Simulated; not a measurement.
The numbers below are computed, except where a source is named.
Question: These are the eigenvalues of the occupied orbitals of an atom or ion with whole-number occupations (Ry). Code: a radial shooting solver on a logarithmic mesh with Libxc functionals. Model: scalar-relativistic Kohn-Sham, BLYP, spin-polarised, spherical densities, finite nucleus; Fermi nuclear charge, rms radius of each element as measured or else 0.836 A^(1/3) + 0.57 fm.

| orbital | eigenvalue |
|---|---|
| 1s down | -9120.105 |
| 1s up | -9120.104 |
| 2s up | -1832.514 |
| 2s down | -1832.494 |
| 2p up | -1536.417 |
| 2p down | -1536.399 |
| 3s up | -568.0909 |
| 3s down | -567.5788 |
| 3p up | -486.0046 |
| 3p down | -485.4592 |
| 3d up | -417.5546 |
| 3d down | -417.1324 |
| 4s up | -237.1394 |
| 4s down | -236.4272 |
| 4p up | -208.5033 |
| 4p down | -207.8490 |
| 4d up | -181.7256 |
| 4d down | -181.0706 |
| 4f up | -156.1336 |

Which element is it, and in what charge state? The configuration may be excited. Open shells, if any, are filled with parallel spins first.

Answer: Z = 94, plutonium, charge +44: Pu44+ in [Kr] 4d10 4f4. The list shows which subshells hold electrons but not how many an open one holds; the 1s level, -4560.1 hartree, gives Z - s = 95.5 by -(Z - s)^2/2, which with screening and relativity narrows Z to a few neighbours, and the depths of the outer levels then fix element, charge and occupations together.

Timing: the calculation behind this took 0.22 s of wall time on one thread (processor not recorded).
